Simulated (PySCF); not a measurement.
Species: C5H4BN.
Bonds: N1–C2 (triple), C2–C3, C3–C4 (double), C4–C5, C5–C6 (double), C6–B7, C3–B7. Hydrogens: H8 on C4; H9 on C5; H10 on C6; H11 on B7.

Computed with PySCF, BHandHLYP/cc-pVDZ geometry optimisation, gas phase.

Question: What internal coordinates does the optimisation give?

Answer: 
| bond | length (Å) | order |
| --- | --- | --- |
| N1≡C2 | 1.151 | triple |
| C2–C3 | 1.421 | single |
| C3=C4 | 1.343 | double |
| C4–C5 | 1.501 | single |
| C5=C6 | 1.338 | double |
| C6–B7 | 1.575 | single |
| C3–B7 | 1.588 | single |
| C4–H8 | 1.085 | single |
| C5–H9 | 1.085 | single |
| C6–H10 | 1.082 | single |
| B7–H11 | 1.190 | single |

Orders are formal, as drawn. A selection of angles:
| angle | degrees |
| --- | --- |
| N1–C2–C3 | 178.5 |
| C2–C3–C4 | 124.6 |
| C2–C3–B7 | 129.2 |
| C4–C3–B7 | 106.2 |
| C3–C4–C5 | 111.5 |
| C3–C4–H8 | 125.7 |
| C5–C4–H8 | 122.8 |
| C4–C5–C6 | 111.8 |
| C4–C5–H9 | 121.4 |
| C6–C5–H9 | 126.7 |
| C5–C6–B7 | 106.6 |
| C5–C6–H10 | 123.5 |
| B7–C6–H10 | 129.9 |
| C6–B7–H11 | 129.1 |
| C3–B7–C6 | 103.9 |
| C3–B7–H11 | 127.0 |

Torsions: C2–C3–C4–C5 180° (antiperiplanar); C3–C4–C5–C6 0° (synperiplanar); C4–C5–C6–B7 1° (synperiplanar); C5–C6–B7–C3 -1° (synperiplanar); C2–C3–B7–C6 180° (antiperiplanar).

B7 (ring boron) is planar (angles 129.1°, 127.0° and 103.9°, sum 360.0°, 0.01 Å off the plane of its three neighbours). The 5-membered ring C3–C4–C5–C6–B7 has internal angles of 103.9° to 111.8° (sum 540°, against 540° for a flat polygon); it is planar, 0.00 Å rms from its mean plane, widest ring torsion 1°. The 4 C–C bonds span 1.338 Å (C5=C6, drawn double) to 1.501 Å (C4–C5, drawn single), a spread of 0.163 Å. The 7 heavy atoms lie in one plane (0.004 Å rms).

Stationary, but not proved a minimum.

The run took 27 s on one thread, Arm Neoverse V1 (aarch64), shared host, and the process peaked at 0.54 GiB of memory. This is the geometry optimisation.
